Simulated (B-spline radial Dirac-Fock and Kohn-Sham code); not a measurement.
**Levels of muonic ¹⁸¹Ta**

Nucleus: ¹⁸¹Ta, uniformly charged sphere, rms radius 5.3507 fm (measured, Angeli and Marinova 2013).

These are calculated numbers from a B-spline atomic structure program; the model is the Dirac equation of a negative muon with reduced mass in the field of a spherical finite nucleus, with the Uehling potential to all orders; nuclear polarisation, deformation, hyperfine structure, self-energy, higher-order vacuum polarisation, relativistic recoil and electron screening are left out. For strongly deformed nuclei the low levels mix with nuclear rotations, which this model lacks.

```csv
level,binding (keV),"point nucleus, no QED (keV)",vacuum polarisation (keV),⟨r⟩ (fm)
1s1/2,8984,16230,57.677,8.7
2s1/2,2945,4138,15.495,26.5
2p1/2,3851,4138,25.349,17.0
2p3/2,3713,3814,23.375,17.8
3s1/2,1426,1802,5.847,55.0
3p1/2,1705,1802,8.280,42.7
3p3/2,1669,1706,7.860,43.7
3d3/2,1712,1706,7.662,35.4
3d5/2,1685,1678,7.259,36.2
```

Q: By how much does the finite nuclear size lower the 1s binding energy?

A: By 7303 keV, 45.00 % of the point-nucleus value (point value plus vacuum polarisation less the binding energy). The 1s orbit has ⟨r⟩ = 8.7 fm.
